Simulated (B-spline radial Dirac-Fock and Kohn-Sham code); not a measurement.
**X-ray scattering factor of Rf⁸⁴⁺**

System: rutherfordium as Rf⁸⁴⁺, configuration 1s2 2s2 2p6 3s2 3p6 3d2 (predicted ground configuration).

Model: configuration-average Dirac-Fock orbitals. Program: a radial B-spline solver. f₀ is the Fourier transform of the spherical electron density, S the Waller-Hartree incoherent function, and s = sin θ/λ. The electron scattering factor follows from the Mott-Bethe formula f_e = 0.023934 Å⁻¹·(Z − f₀)/s².

| s (Å⁻¹) | f₀ | S | f_e (Å) |
| --- | --- | --- | --- |
| 0 | 20.000 | 0.000 | – |
| 0.05 | 19.997 | 0.004 | 804.214 |
| 0.1 | 19.987 | 0.014 | 201.077 |
| 0.15 | 19.970 | 0.031 | 89.385 |
| 0.2 | 19.947 | 0.056 | 50.293 |
| 0.25 | 19.917 | 0.087 | 32.199 |
| 0.3 | 19.881 | 0.125 | 22.370 |
| 0.35 | 19.838 | 0.170 | 16.444 |
| 0.4 | 19.789 | 0.221 | 12.597 |
| 0.45 | 19.733 | 0.279 | 9.960 |
| 0.5 | 19.672 | 0.343 | 8.073 |
| 0.6 | 19.530 | 0.490 | 5.616 |
| 0.7 | 19.364 | 0.660 | 4.134 |
| 0.8 | 19.176 | 0.852 | 3.172 |
| 0.9 | 18.966 | 1.064 | 2.513 |
| 1 | 18.735 | 1.295 | 2.041 |
| 1.1 | 18.486 | 1.542 | 1.691 |
| 1.2 | 18.218 | 1.804 | 1.426 |
| 1.4 | 17.636 | 2.363 | 1.055 |
| 1.6 | 17.000 | 2.959 | 0.813 |
| 1.8 | 16.325 | 3.577 | 0.648 |
| 2 | 15.621 | 4.204 | 0.529 |
| 2.5 | 13.821 | 5.749 | 0.345 |
| 3 | 12.090 | 7.184 | 0.244 |
| 3.5 | 10.544 | 8.465 | 0.183 |
| 4 | 9.241 | 9.584 | 0.142 |
| 5 | 7.377 | 11.383 | 0.093 |
| 6 | 6.259 | 12.718 | 0.065 |

f₀ starts at the number of electrons, 20, and has fallen to half at s ≈ 3.71 Å⁻¹. The sum of ⟨r²⟩ over the electrons is 0.1804 bohr². For an ion f_e diverges as s goes to zero, because of the net charge.

Values without a named source are computed, but for edge energies of neutral atoms, which are taken from tables.
